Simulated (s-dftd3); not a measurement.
Cl₃OSi, charge -1, singlet, at a GFN2-xTB geometry (a state made from the parent by changing its charge); s-dftd3 with D3(op) for tpss.

Here is a job for s-dftd3.
```
$ s-dftd3 mol.xyz --op tpss --json dftd3.json --noedisp --grad

# file mol.xyz
5

O      0.04498458    -0.00987836     1.97627383
Si     0.01041740    -0.00228760     0.45765975
Cl     1.76168184    -0.61555035    -0.47904920
Cl    -0.36070435     1.84572936    -0.41843612
Cl    -1.43072573    -1.22364646    -0.40942215
```

Q: Predict the main parts of the log of this s-dftd3 run.

A: 
```
-----------------------------------
 s i m p l e   D F T - D 3  v1.4.0
-----------------------------------

Optimized power damping: tpss-D3(op)
--------------------
   s6        1.0000
   s8        0.5158
   s9        0.0000
   a1        0.5750
   a1        3.0000
  alp       14.0000
 beta        8.0000
--------------------

Dispersion energy:      -2.9329196167683E-03 Eh

Gradient norm:           1.7629388519939E-03 Eh/a0
--------------------------------------------------
     #    Z           dE/dx      dE/dy      dE/dz
--------------------------------------------------
     1    8 O    -1.318E-05  2.895E-06 -5.792E-04
     2   14 Si   -4.690E-07  1.030E-07 -2.060E-05
     3   17 Cl   -8.830E-04  3.085E-04  2.217E-04
     4   17 Cl    1.803E-04 -9.246E-04  1.913E-04
     5   17 Cl    7.163E-04  6.131E-04  1.868E-04
--------------------------------------------------

Virial:
--------------------------------------------------
      component           x          y          z
--------------------------------------------------
          x      -5.000E-03 -2.644E-07  5.290E-05
          y      -2.644E-07 -5.001E-03 -1.162E-05
          z       5.290E-05 -1.162E-05 -2.677E-03
--------------------------------------------------

[Info] JSON dump of results written to 'dftd3.json'
```
